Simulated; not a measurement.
Question: All-electron atom: Pa II in [Rn] 5f1 6d1 7s1 7p1 (not the ground configuration). All-electron calculation, scalar-relativistic Kohn-Sham, PBE, spin-polarised, spherical densities, point nucleus; open shells are filled with parallel spins first (spin-orbit coupling, left out, can overturn this in heavy ions). Program: a radial shooting solver on a logarithmic mesh with Libxc functionals. Some entries of the table are withheld. Estimate them.

orbital  occ.  eigenvalue (eV)  <1/r> (bohr^-1)
1s up       1        -113067.6            120.7
1s down     1        -113067.6            120.7
2s up       1        -21062.64            28.41
2s down     1        -21062.61            28.41
2p up       3        -17553.79            23.82
2p down     3        -17553.77            23.82
3s up       1        -5307.390            10.48
3s down     1        -5307.290            10.48
3p up       3        -4331.115            9.181
3p down     3        -4331.011            9.181
3d up       5        -3472.785            8.530
3d down     5        -3472.696            8.530
4s up       1        -1352.221            4.565
4s down     1        -1352.137            4.565
4p up       3        -1033.332            4.023
4p down     3        -1033.257            4.023
4d up       5        -708.4383            3.633
4d down     5        -708.3552            3.633
4f up       7        -362.3382            3.287
4f down     7        -362.2224            3.287
5s up       1        -308.1120            2.046
5s down     1        -307.7396            2.048
5p up       3        -210.3171            1.767
5p down     3        -209.8352            1.768
5d up       5        -106.3071            1.461
5d down     5        -105.6823            1.463
6s up       1         -57.5149           0.8835
6s down     1         -56.5512           0.8854
6p up       3         -33.4127           0.7121
6p down     3         -32.3107           0.7159
5f up       1         -14.2011           0.9109
5f down     0         -13.2527           0.9196
7s up       1         -11.6405              (1)
6d up       1         -11.2006           0.4642
7s down     0          -9.9270              (2)
6d down     0          -9.7330           0.4732
7p up       1          -7.0226           0.2729

Answer: 
(1) 7s up <1/r> (bohr^-1): 0.3523
(2) 7s down <1/r> (bohr^-1): 0.3578

Timing: the calculation behind this took 0.44 s of wall time on one thread (processor not recorded).
